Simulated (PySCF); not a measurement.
(Z)-1,3,3-trifluoroprop-1-ene (C₃H₃F₃), SMILES FC(/C=C\F)F. Heavy atoms are numbered as in [F:1]/[CH:2]=[CH:3]\[CH:4]([F:5])[F:6]. Hydrogens are named by the atom that carries them.

Geometry optimised at PBE0-D3(BJ)/def2-SVP. Other conformers were not sampled.

All values below come from M06-2X/def2-TZVP (PySCF).

ESP charges are fitted to the potential on shells at 1.4 to 2.0 van der Waals radii. Atomic charges (e), one atom of each kind:

```
atom       IAO  Löwdin  meta-Löwdin  Mulliken  ESP fit
-------  -----  ------  -----------  --------  -------
F1           …    0.18        -0.26     -0.19    -0.12
C2 (CH)   0.19   -0.26         0.20      0.11     0.03
C3 (CH)  -0.25   -0.18        -0.21     -0.23    -0.44
C4 (CH)      …   -0.46         0.48      0.29     0.61
F5           …    0.14        -0.30     -0.20    -0.27
H on C2   0.16    0.14         0.13      0.14     0.17
H on C3   0.18    0.16         0.15      0.17     0.22
H on C4      …    0.13         0.12      0.11     0.05
```

**Question.** Complete the blanks. (An estimate is asked for; the answer gives what the named calculation found.)

**Answer.** 
- F1, IAO: -0.27
- C4 (CH), IAO: 0.47
- F5, IAO: -0.32
- H on C4, IAO: 0.15

Computed Mayer and Wiberg (Löwdin basis) orders of the bonds:
```
bond   Mayer  Wiberg
-----  -----  ------
F1–C2   1.02    1.77
C2–C3   1.86    2.08
C3–C4   0.99    1.21
C4–F5   1.04    1.72
C4–F6   1.04    1.72
```
